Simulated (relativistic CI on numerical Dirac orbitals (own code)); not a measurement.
# Electric-dipole transitions in At7+

Calculated at this level of theory: Dirac-Coulomb-Breit CI, KLI orbitals optimised for each configuration, QED by a radiative potential, unscaled Slater integrals (own radial code, finite nucleus).

CI space (outside the closed core [Kr] 4d10 4f14): 5s²5p⁶5d¹⁰, 5s²5p⁶5d⁹6s, 5s²5p⁶5d⁹5f, 5s²5p⁶5d⁹6p, 5s²5p⁶5d⁹5g, 5s²5p⁶5d⁹6d, 5s²5p⁶5d⁹7s, 5s²5p⁶5d⁹7p, 5s²5p⁵5d¹⁰5f, 5s²5p⁶5d⁹6f, 5s²5p⁶5d⁹7d, 5s²5p⁶5d⁹8s, 5s²5p⁶5d⁹8p, 5s²5p⁶5d⁹7f, 5s²5p⁵5d¹⁰5g, 5s²5p⁵5d¹⁰6s, 5s5p⁶5d¹⁰5f, 5s²5p⁵5d¹⁰6p, 5s5p⁶5d¹⁰5g, 5s²5p⁵5d¹⁰6d. Double excitations out of closed p, d and f shells are left out; levels of such configurations are missing from the list, as are those of other unlisted configurations, and high levels can miss mixing partners.

```tsv
λ vac (Å)	Lower	Upper	A (s⁻¹)	log gf	S velocity/length
110.21	5s²5p⁶5d¹⁰ ¹S0 [1]	5s²5p⁵5d¹⁰6s ¹P°1 [167]	3.58e+11	0.29	0.64
113.37	5s²5p⁶5d¹⁰ ¹S0 [1]	5s²5p⁶5d⁹7f ¹P°1 [165]	3.71e+11	0.33	0.51
117.94	5s²5p⁶5d¹⁰ ¹S0 [1]	5s²5p⁶5d⁹7f ³D°1 [157]	1.99e+11	0.09	0.53
126.44	5s²5p⁶5d¹⁰ ¹S0 [1]	5s²5p⁶5d⁹6f ¹P°1 [122]	4.18e+11	0.48	0.56
150.82	5s²5p⁶5d⁹6s ³D2 [3]	5s²5p⁵5d¹⁰6s ¹P°1 [167]	2.82e+11	0.46	0.82
151.00	5s²5p⁶5d⁹6p ³P°2 [6]	5s²5p⁵5d¹⁰6p ³P1 [168]	3.12e+11	0.50	0.81
151.02	5s²5p⁶5d⁹6s ³D3 [2]	5s²5p⁵5d¹⁰6s ³P°2 [166]	3.04e+11	0.72	0.79
151.47	5s²5p⁶5d⁹6p ³F°3 [7]	5s²5p⁵5d¹⁰6p ³D2 [169]	3.00e+11	0.71	0.78
157.82	5s²5p⁶5d¹⁰ ¹S0 [1]	5s²5p⁶5d⁹5f ¹P°1 [57]	6.94e+11	0.89	0.61
245.20	5s²5p⁶5d¹⁰ ¹S0 [1]	5s²5p⁶5d⁹6p ¹P°1 [12]	3.91e+10	0.02	0.78
413.95	5s²5p⁶5d⁹5f ³H°6 [21]	5s²5p⁶5d⁹5g ³I7 [96]	2.69e+10	1.02	1.03
415.82	5s²5p⁶5d⁹5f ³H°4 [32]	5s²5p⁶5d⁹5g ³I5 [126]	2.50e+10	0.85	1.02
417.98	5s²5p⁶5d⁹5f ³H°5 [22]	5s²5p⁶5d⁹5g ¹I6 [99]	2.51e+10	0.93	1.04
423.06	5s²5p⁶5d⁹5f ¹H°5 [33]	5s²5p⁶5d⁹5g ³I6 [127]	2.59e+10	0.96	1.02
427.62	5s²5p⁶5d⁹5f ³F°4 [25]	5s²5p⁶5d⁹5g ³G5 [104]	1.78e+10	0.73	1.00
430.01	5s²5p⁶5d⁹5f ¹G°4 [26]	5s²5p⁶5d⁹5g ³H5 [108]	1.93e+10	0.77	1.03
433.70	5s²5p⁶5d⁹5f ³G°4 [41]	5s²5p⁶5d⁹5g ³H5 [132]	2.36e+10	0.86	1.00
434.62	5s²5p⁶5d⁹5f ³G°5 [27]	5s²5p⁶5d⁹5g ³H6 [107]	2.25e+10	0.92	1.02
440.88	5s²5p⁶5d⁹5f ¹F°3 [28]	5s²5p⁶5d⁹5g ¹G4 [109]	1.77e+10	0.67	0.99
471.16	5s²5p⁶5d⁹6p ³P°2 [6]	5s²5p⁶5d⁹6d ³F3 [37]	8.16e+09	0.28	1.00
473.56	5s²5p⁶5d⁹6p ³F°4 [10]	5s²5p⁶5d⁹7s ³D3 [54]	9.89e+09	0.37	0.96
477.83	5s²5p⁶5d⁹6p ³P°2 [6]	5s²5p⁶5d⁹6d ³D2 [35]	1.52e+10	0.41	0.90
481.01	5s²5p⁶5d⁹6p ³F°3 [7]	5s²5p⁶5d⁹6d ³F3 [37]	9.67e+09	0.37	0.91
484.34	5s²5p⁶5d⁹6p ³F°2 [8]	5s²5p⁶5d⁹6d ³G3 [48]	1.84e+10	0.66	1.03
491.14	5s²5p⁶5d⁹6p ³F°3 [7]	5s²5p⁶5d⁹6d ³G4 [34]	1.92e+10	0.80	1.05
497.84	5s²5p⁶5d⁹6p ³P°2 [6]	5s²5p⁶5d⁹6d ³S1 [31]	1.74e+10	0.29	0.86
578.79	5s²5p⁶5d⁹6s ³D3 [2]	5s²5p⁶5d⁹6p ³D°3 [13]	6.21e+09	0.34	0.85
584.87	5s²5p⁶5d⁹6d ³G4 [34]	5s²5p⁶5d⁹6f ³H°5 [76]	1.58e+10	0.95	0.93
585.49	5s²5p⁶5d⁹6d ³G3 [48]	5s²5p⁶5d⁹6f ³H°4 [100]	1.58e+10	0.86	0.93
598.38	5s²5p⁶5d⁹6s ³D2 [3]	5s²5p⁶5d⁹6p ³D°3 [13]	3.47e+09	0.11	1.03
605.23	5s²5p⁶5d⁹6d ³G5 [40]	5s²5p⁶5d⁹6f ³H°6 [75]	1.61e+10	1.06	0.93
605.50	5s²5p⁶5d⁹6p ³F°4 [10]	5s²5p⁶5d⁹6d ³G5 [40]	1.46e+10	0.95	1.06
605.95	5s²5p⁶5d⁹6d ³G4 [51]	5s²5p⁶5d⁹6f ³H°5 [105]	1.59e+10	0.98	0.93
607.88	5s²5p⁶5d⁹6p ¹D°2 [11]	5s²5p⁶5d⁹6d ³D3 [42]	8.03e+09	0.49	0.98
609.81	5s²5p⁶5d⁹6p ³F°3 [15]	5s²5p⁶5d⁹6d ³G4 [51]	1.44e+10	0.86	1.04
612.15	5s²5p⁶5d⁹6d ³F4 [45]	5s²5p⁶5d⁹6f ³G°5 [81]	1.30e+10	0.90	0.93
613.02	5s²5p⁶5d⁹6s ³D3 [2]	5s²5p⁶5d⁹6p ³F°4 [10]	8.60e+09	0.64	1.13
613.52	5s²5p⁶5d⁹6p ³D°2 [17]	5s²5p⁶5d⁹6d ³F3 [53]	1.07e+10	0.63	0.99
615.16	5s²5p⁶5d⁹6s ³D2 [3]	5s²5p⁶5d⁹6p ¹D°2 [11]	7.04e+09	0.30	0.88
617.60	5s²5p⁶5d⁹6p ³D°3 [13]	5s²5p⁶5d⁹6d ³F4 [45]	1.00e+10	0.71	1.01
620.52	5s²5p⁶5d⁹6s ¹D2 [5]	5s²5p⁶5d⁹6p ³F°3 [15]	8.18e+09	0.52	1.10
872.13	5s²5p⁶5d⁹6s ³D3 [2]	5s²5p⁶5d⁹6p ³P°2 [6]	2.63e+09	0.18	0.69
882.20	5s²5p⁶5d⁹6s ³D2 [3]	5s²5p⁶5d⁹6p ³F°3 [7]	1.77e+09	0.16	1.27
1216.6	5s²5p⁶5d⁹7d ³G5 [89]	5s²5p⁶5d⁹7f ³H°6 [146]	4.38e+09	1.10	0.93
1346.3	5s²5p⁶5d⁹7p ³F°4 [62]	5s²5p⁶5d⁹7d ³G5 [89]	3.55e+09	1.03	1.04
```

Terms are leading LS components. Brackets give the number of a level in order of energy, since labels repeat. The list gives strong lines, with weight on those to low levels, among the lowest 169 of 223 levels, so that lines to higher ones, which can be the strongest, are missing. Levels whose partners in the same complex of configurations lie outside the list can be far off, and so can their lines. Rates are taken at the computed energies, electric ones in the length gauge. A velocity-to-length ratio far from 1 marks an uncertain rate.

At this charge configurations can still be misplaced by up to about 7 % of their energy. Levels and lines within the n = 5 or 6 shells can be off by up to 10 % or somewhat more, and those that change n by about 2 %, since core polarisation is missing. Levels that differ in their count of f electrons can be misplaced by several ten thousand cm⁻¹, since the correlation energy of f electrons is missing or only estimated; rates across such gaps can be off by orders of magnitude.

LS names give the leading component of a level, which can be under half, so a name can repeat, a term be missing and a line seem to break the LS rules.

The calculation behind this took 3 s on one thread of Intel Xeon Platinum 8375C (Ice Lake). The host was shared with other jobs, which can slow a run.
